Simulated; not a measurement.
A set of 12 reactions (ligand exchange), with CCSD(T)/CBS values in kJ/mol:

| reaction | ΔE |
| --- | --- |
| `[AlH2][C]1(Cl)C[SiH2]1` + `C/C=C/N` → `C/C=C\[NH][AlH2]` + `ClC1C[SiH2]1` | -84.7 |
| `CN[SiH](C)S` + HCl → `CN[SiH](S)Cl` + CH₄ | -115.7 |
| `N[SiH]([AlH2])[SiH3]` + HCl → `[AlH2][SiH]([SiH3])Cl` + NH₃ | -66.9 |
| `F[SiH](Cl)[GeH2][Cl]` + H₂S → `[SH][GeH2][Cl]` + `F[SiH2]Cl` | -45.6 |
| `C[CH2][Mg][Br]` + CH₃OH → `C[O][Mg][Br]` + `CC` | -146.2 |
| `[F][Y]([F])[Cl]` + NH₃ → `[NH2][Y]([F])[Cl]` + H–F | 122.8 |
| `B[SiH](F)CC` + `C[SiH](S)Cl` → `BS[SiH](C)Cl` + `CC[SiH2]F` | -121.0 |
| `[OH][GeH2][SiH](O)Cl` + CH₃OH → `CO[SiH](O)[GeH2][OH]` + HCl | -3.9 |
| `O[SiH2][SiH2]Cl` + `CO[SiH2]N` → `CO[SiH2]N[SiH2]O` + `[SiH3]Cl` | -82.7 |
| `F[Si](F)(Br)[O][InH2]` + H–F → `F[Si](F)(F)Br` + `[OH][InH2]` | 15.5 |
| `O=C=[N][In]([Cl])[Cl]` + H₂S → `[SH][In]([Cl])[Cl]` + `N=C=O` | -35.2 |
| `F[Si](F)(Br)[O][InH2]` + `BO` → `BO[Si](F)(F)Br` + `[OH][InH2]` | 56.1 |

Gas-phase electronic energies from the program, PBE0-D4/def2-TZVP geometries. CBS: MP2 limit from def2 TZ/QZ plus the TZ coupled-cluster correction, frozen cores. This one scheme is used for every species. Double bonds are as drawn, so ΔE can hold a change between cis and trans. DFT in def2-TZVPP. B3LYP here is the variant with VWN-RPA as its local correlation; programs differ in this. Elements past krypton have def2 core potentials. For Br, Ge, In, Mg, Y outer-core shells are correlated without core-valence functions, which leaves a few kJ/mol of doubt a bond. Scalar relativity is left out up to krypton. Each species was taken in one conformer, which may not be the lowest. Close contacts that the SMILES don't draw, and that count in the energies: Cl···Al 2.46 Å in `[AlH2][C]1(Cl)C[SiH2]1`.

Give the mean, mean absolute and largest difference (level minus CCSD(T)/CBS, kJ/mol) for: PBE-D4, r2SCAN-D4, B3LYP-D4, ωB97X-V, ωB97M-V, PBE, r2SCAN, B3LYP, HF/def2-TZVPP, MP2/def2-TZVPP, SCS-MP2/def2-TZVPP, MP2/def2-QZVPP, SCS-MP2/def2-QZVPP, CCSD/CBS(def2). (An estimate is asked.)

Computed: 
```json
{"level": "PBE-D4", "mean": "3.2", "mean absolute": "7.9", "largest": "21.9"}
{"level": "r2SCAN-D4", "mean": "-0.8", "mean absolute": "4.6", "largest": "-11.1"}
{"level": "B3LYP-D4", "mean": "-0.4", "mean absolute": "2.9", "largest": "-7.9"}
{"level": "ωB97X-V", "mean": "0.8", "mean absolute": "2.4", "largest": "8.8"}
{"level": "ωB97M-V", "mean": "-0.3", "mean absolute": "2.3", "largest": "-5.1"}
{"level": "PBE", "mean": "2.9", "mean absolute": "8.9", "largest": "26.0"}
{"level": "r2SCAN", "mean": "-0.9", "mean absolute": "5.0", "largest": "-11.6"}
{"level": "B3LYP", "mean": "-1.0", "mean absolute": "5.1", "largest": "-14.3"}
{"level": "HF/def2-TZVPP", "mean": "-3.0", "mean absolute": "8.1", "largest": "-17.0"}
{"level": "MP2/def2-TZVPP", "mean": "-3.4", "mean absolute": "3.9", "largest": "-9.9"}
{"level": "SCS-MP2/def2-TZVPP", "mean": "-3.0", "mean absolute": "4.3", "largest": "-9.5"}
{"level": "MP2/def2-QZVPP", "mean": "-3.2", "mean absolute": "3.6", "largest": "-9.6"}
{"level": "SCS-MP2/def2-QZVPP", "mean": "-2.9", "mean absolute": "3.7", "largest": "-8.2"}
{"level": "CCSD/CBS(def2)", "mean": "-0.1", "mean absolute": "1.3", "largest": "3.7"}
```

The largest T1 diagnostic in the set is 0.018, for `N=C=O` (customary mark 0.02).

CCSD(T)/CBS is a level of theory with its own doubt, and the functionals carry their triple-zeta basis error, so these figures describe this set and don't rank the functionals.

Wall times of runs on species here (2 to 15 atoms): PBE-D4/def2-TZVPP single point (40 runs), 0.2 to 5.5 s each on 2 to 4 threads, plus one NVIDIA H100 GPU for 2 of the runs; r2SCAN-D4/def2-TZVPP single point (40 runs), 0.45 to 10 s each on 2 to 4 threads, plus one NVIDIA H100 GPU for 2 of the runs; B97M-V/def2-TZVPP single point (32 runs), 0.45 to 21 s each on 2 to 4 threads; CCSD(T)/def2-QZVPP single point (14 runs), 0.75 s to 4.8 min each on 2 threads, plus one NVIDIA H100 GPU for 4 of the runs; PBE0-D4/def2-TZVP relaxation (40 runs), 0.6 s to 4.7 min each on 2 to 4 threads, plus one NVIDIA H100 GPU for 5 of the runs; PBE0-D4/def2-TZVP vibrational analysis (32 runs), 1.2 s to 4.4 min each on 2 to 4 threads, plus one NVIDIA H100 GPU for 2 of the runs. They ran on various AMD EPYC, Arm Neoverse and Intel Xeon processors (where recorded). Some hosts and some GPUs were shared with other jobs. The program was a development build.
